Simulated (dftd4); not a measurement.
CN, charge +1, singlet, geometry from GFN2-xTB (a state made from the parent by changing its charge); dftd4 with D4 for b97d.

dftd4 was given this input:
```
$ dftd4 mol.xyz --func b97d --charge 1 --json dftd4.json --noedisp

# file mol.xyz
2

C     -0.00000000    -0.00000000    -0.59337256
N      0.00000000     0.00000000     0.50860505
```

Output, abridged:

```
                    ____  _____ _____     ____  _  _
      -------------|  _ \|  ___|_   _|---|  _ \| || |------------
     |             | | | | |_    | | ___ | | | | || |_           |
     |             | |_| |  _|   | ||___|| |_| |__   _|          |
     |             |____/|_|     |_|     |____/   |_|            |
     |             ===================================           |
     |            E. Caldeweyher, S. Ehlert & S. Grimme          |
     |          Mulliken Center for Theoretical Chemistry        |
     |                    University of Bonn                     |
      -----------------------------------------------------------

Rational (Becke-Johnson) damping: b97d-D4-ATM
---------------------
  s6         1.0000
  s8         1.6946
  s9         1.0000
  a1         0.2890
  a2         4.1341
 alp        16.0000
--------------------

Dispersion energy:      -1.4506882624492E-03 Eh

[Info] JSON dump of results written to 'dftd4.json'
```
